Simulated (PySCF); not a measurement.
Excited states between 380 and 750 nm. Vertical TDDFT excitations of isolated species (PySCF; the level stands beside each; core orbitals frozen in the response), one conformer each, no solvent. Relativistic effects are left out although some hold elements past zinc. Ions are computed without counter-ions or solvent.

1. `CCPC(=O)OC`
2. `C=C([CH+]C)CC`
3. `C=[CH][AlH][Br]`
4. `c1([CH+]C)ccccc1`
5. `[PH3]->[Cu][SH]`
6. `[NH2][GaH2]`
7. `N#CC#CC(F)(F)F`
8. `c1c(c(C)ccc1)[CH2+]`

Question: For which of them does the calculation put a singlet between 380 and 750 nm?

Answer: 8.

1. (B3LYP/def2-SVPD on a GFN2-xTB geometry) 228 nm (f 0.041); 199 nm (f 0.028); 197 nm (f 0.082); 182 nm (f 0.066); 176 nm (f 0.050).
2. (PBE0/def2-SVPD on a GFN2-xTB geometry) 315 nm (f 0.009); 311 nm (f 0.005); 292 nm (f 0.113); 232 nm (f 0.075); 216 nm (f 0.029).
3. (B3LYP/def2-SVPD on a PBE0-D3(BJ)/def2-SVP geometry) 255 nm (f 0.000); 220 nm (f 0.010); 219 nm (f 0.186); 208 nm (f 0.023); 200 nm (f 0.003).
4. (CAM-B3LYP/def2-SVPD on a PBE0-D3(BJ)/def2-SVP geometry) 358 nm (f 0.032); 271 nm (f 0.505); 244 nm (f 0.000); 223 nm (f 0.000); 203 nm (f 0.003). No computed singlet lies in the visible range (380 to 750 nm); the lowest, at 358 nm, stands 0.20 eV above its violet end (3.26 eV); a Tamm–Dancoff triplet lies at 508 nm, without intensity as long as spin–orbit coupling is left out.
5. (CAM-B3LYP/def2-SVPD on a PBE0-D3(BJ)/def2-SVP geometry) 295 nm (f 0.001); 269 nm (f 0.034); 266 nm (f 0.071); 245 nm (f 0.038); 239 nm (f 0.042).
6. (CAM-B3LYP/def2-SVPD on a PBE0-D3(BJ)/def2-SVP geometry) 202 nm (f 0.103); 200 nm (f 0.000); 192 nm (f 0.073); 167 nm (f 0.021); 162 nm (f 0.041).
7. (wB97X-D/def2-SVPD on a PBE0-D3(BJ)/def2-SVP geometry) 243 nm (f 0.000); 232 nm (f 0.000 summed over 2 states); 164 nm (f 0.000); 157 nm (f 0.000 summed over 2 states).
8. (wB97X-D/def2-SVPD on a PBE0-D3(BJ)/def2-SVP geometry) 408 nm (f 0.051); 259 nm (f 0.326); 257 nm (f 0.000); 242 nm (f 0.001); 199 nm (f 0.007). S1 lies in the visible range (380 to 750 nm), at 408 nm, f = 0.051; light of that wavelength is violet, and its complementary colour is yellow-green.

Wall times: TDDFT CAM-B3LYP/def2-SVPD (3 runs, 6 to 17 atoms), 9.7 s to 3.2 min each; TDDFT PBE0/def2-SVPD (17 atoms), 27 s; TDDFT B3LYP/def2-SVPD (2 runs, 8 to 16 atoms), 44 to 78 s each; TDDFT wB97X-D/def2-SVPD (2 runs, 8 to 17 atoms), 45 s to 1.8 min each. They ran on one thread of Arm Neoverse V1 (where recorded). Each time covers all that its run computed. Some hosts were shared, so the times are rough.
